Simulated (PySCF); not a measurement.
Species: W(CO)6, C6O6W (singlet state).
Bonds: W1–C2, W1–C4, W1–C6, W1–C8, W1–C10, W1–C12, C2–O3, C4–O5, C6–O7, C8–O9, C10–O11, C12–O13.

Computed with PBE0-D3(BJ)/def2-SVP geometry optimisation, gas phase, def2 core potentials past Kr in PySCF 2.14.0.

(1) Give the optimised bond lengths and angles.

Results:

(1) 
```tsv
bond	length (Å)
W1–C2 and 5 like bonds	2.072
C2–O3 and 5 like bonds	1.142
```

Bonds in one row agree within 0.01 Å and their mean is given. A selection of angles:
```tsv
angle	degrees
C2–W1–C4	179.9
C2–W1–C6	90.0
W1–C2–O3	179.8
```

All 6 C–O bonds measure 1.142 Å. All 6 C–W bonds measure 2.072 to 2.073 Å. W1 (tungsten bonded to 6 C) is octahedral (the three widest angles are 180.0°, 180.0° and 179.9°, the others run from 89.8° to 90.1°).

Point group: Oh (every atom within 0.08 Å of its image). Whether it is a minimum is left open (no frequencies).

Cost: the PBE0-D3(BJ)/def2-SVP geometry optimisation behind this (13 atoms in its input) took 2.8 min of wall time on 2 threads of Arm Neoverse V1, with a peak memory of 1 GiB. The host was shared, so the time is rough.
